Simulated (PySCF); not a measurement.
Spectra and structures to be paired. Computed with TDDFT B3LYP/def2-SVPD, vertical, gas phase, core orbitals frozen in the response (PySCF 2.14.0, density-fitted response routines). Geometries: GFN2-xTB; one conformer of each isolated species. Triplets are in the Tamm–Dancoff approximation.

A. `FC1(F)COCC[SiH2]1`
B. `[SiH3]N[Si@@H]([SiH3])[SiH2]P`
C. `CCS(=O)(=O)Cl`

Lowest singlet levels (six at most, fewer where fewer were computed) with oscillator strengths:

1. 258 nm (f 0.025); 240 nm (f 0.021); 223 nm (f 0.055); 215 nm (f 0.008); 211 nm (f 0.105); 205 nm (f 0.017); T1 4.42 eV
2. 217 nm (f 0.004); 197 nm (f 0.026); 193 nm (f 0.011); 188 nm (f 0.038); 168 nm (f 0.008); 162 nm (f 0.122); T1 5.13 eV
3. 183 nm (f 0.007); 178 nm (f 0.007); 167 nm (f 0.019); 163 nm (f 0.021); 162 nm (f 0.032); 159 nm (f 0.005); T1 6.55 eV

Question: Which spectrum belongs to which structure?

Answer: 1 = B, 2 = C, 3 = A.
- A: S1 at 6.78 eV, HOMO→LUMO (97%); Löwdin shares by element: HOMO oxygen 37%, carbon 24% or more, fluorine 7% or more (atoms not listed hold the other 33%); LUMO silicon 29%, hydrogen 19% or more, carbon 12% or more (atoms not listed hold the other 41%); HOMO -7.64 and LUMO 0.06 eV.
- B: S1 at 4.81 eV, HOMO→LUMO (94%); Löwdin shares by element: HOMO silicon 31% or more, nitrogen 22%, phosphorus 22% (atoms not listed hold the other 25%); LUMO silicon 58% (atoms not listed hold the other 42%); HOMO -6.75 and LUMO -1.06 eV.
- C: S1 at 5.72 eV, HOMO→LUMO (97%); Löwdin shares by element: HOMO oxygen 55%, chlorine 42%; LUMO chlorine 43%, sulfur 27%, oxygen 19%; HOMO -8.86 and LUMO -1.88 eV.

Cost: 3 timed runs behind this (TDDFT B3LYP/def2-SVPD; inputs of 11 to 18 atoms) needed 27 to 88 s of wall time each, on one thread of Arm Neoverse N1 (where recorded). Some hosts were shared with other jobs.
